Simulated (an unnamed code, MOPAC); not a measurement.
Species: SnH₃, charge 0, multiplicity 2. SMILES: [SnH3]
Geometry: optimised at B3LYP-D3(BJ)/def2-TZVP (unnamed code).

Wanted: vertical electron affinity to the singlet, in eV. Conventions: each state is the SCF solution reached for its charge and spin; LANL2DZ with its own core potentials from Na on; spin-orbit terms left out; open shells spin-unrestricted; def2 sets with scalar-relativistic core potentials past Kr; dispersion terms only where a functional's name holds one; six Cartesian d functions in 6-31G* and its kin unless marked 5d. First-principles rows: single points at B3LYP-D3(BJ) geometries (unnamed code). Semi-empirical rows: differences of heats of formation at the shared geometry for vertical values.

| species | coefficient | E at B3LYP/6-31G* with LANL2DZ past Ar (unnamed code), Eh | E at wB97M-V/def2-TZVPD (unnamed code), Eh | heat of formation at AM1 (MOPAC), kcal/mol |
|---|---|---|---|---|
| charge -1, singlet | -1 | -5.14829 | -216.02439 | -43.77 |
| charge 0, doublet | +1 | -5.10961 | -215.97688 | 46.88 |

 1 Eh = 27.2114 eV and 1 eV = 23.0605 kcal/mol.

Problem. Work the quantity out at each level.

Solution. 
- B3LYP/6-31G* with LANL2DZ past Ar: the sum of coefficient times E is 0.03868 Eh, or 1.053 eV. Result: 1.05 eV.
- wB97M-V/def2-TZVPD: the sum of coefficient times E is 0.04751 Eh, or 1.293 eV. Result: 1.29 eV.
- AM1: the sum of coefficient times heat of formation is 90.65 kcal/mol, or 3.93 eV. This value rests on an unusual SCF solution for the anion: the charge on Sn goes from +0.69 in the radical to -2.58, far more than the one added electron, with the hydrogens turning positive. It shouldn't be read as simple electron attachment to the radical.
